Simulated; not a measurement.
Ru V, 40 electrons, occupied as [Kr] 4d4 (the NIST ground configuration).

All-electron calculation, scalar-relativistic Kohn-Sham, SCAN, spin-unpolarised, spherical densities, finite nucleus; meta-GGA in the generalised Kohn-Sham scheme; Fermi nuclear charge, rms radius 4.4809 fm. Program: a radial shooting solver on a logarithmic mesh with Libxc functionals.

Energy parts (eV):
| part | energy |
|---|---|
| total | -123211.935 |
| kinetic | 127421.247 |
| electron-nucleus | -295135.778 |
| Hartree | 48109.787 |
| exchange-correlation | -3607.190 |

Orbitals (lengths in bohr, moments of r in powers of bohr; r(90%) holds 90 % of the orbital's charge):
| orbital | occ. | eigenvalue (eV) | r(90%) | <r^2> | <r> | <r^4> |
|---|---|---|---|---|---|---|
| 1s | 2 | -22035.80 | 0.0599 | 0.001510 | 0.03344 | 5.920e-06 |
| 2s | 2 | -3228.003 | 0.225 | 0.02498 | 0.1456 | 0.001075 |
| 2p | 6 | -2893.266 | 0.207 | 0.01970 | 0.1270 | 0.0007724 |
| 3s | 2 | -617.6281 | 0.592 | 0.1845 | 0.4015 | 0.05250 |
| 3p | 6 | -506.5356 | 0.606 | 0.1881 | 0.4022 | 0.05736 |
| 3d | 10 | -328.7748 | 0.610 | 0.1764 | 0.3838 | 0.05939 |
| 4s | 2 | -129.4551 | 1.46 | 1.143 | 1.006 | 1.934 |
| 4p | 6 | -97.8571 | 1.61 | 1.366 | 1.096 | 2.853 |
| 4d | 4 | -51.7393 | 2.08 | 2.170 | 1.365 | 7.919 |

The highest occupied level is 4d at -51.739 eV. The density falls to 0.001 e/bohr^3 at r = 3.00 bohr. The electron density at the nucleus is 1.124e+05 e/bohr^3 (large components only). Summed over all electrons, <r^2> = 22.59 bohr^2, which gives a Langevin (diamagnetic) susceptibility term of -17.9 x 10^-6 cm^3/mol. For comparison, the ionisation energy in NIST's Atomic Spectra Database is 59 eV (theoretical). In exact Kohn-Sham theory the highest level is minus the ionisation energy, but local and semilocal functionals leave it too shallow, through self-interaction and a potential that decays too fast; potentials with the right tail come closer.

Beside tabulated values, note that spin-unpolarised runs miss the spin-polarisation part of the exchange energy of open shells.

Cost: the run behind this needed 0.13 s (wall time) on one thread of Arm Neoverse N1. The host was shared with other jobs, which can slow a run.
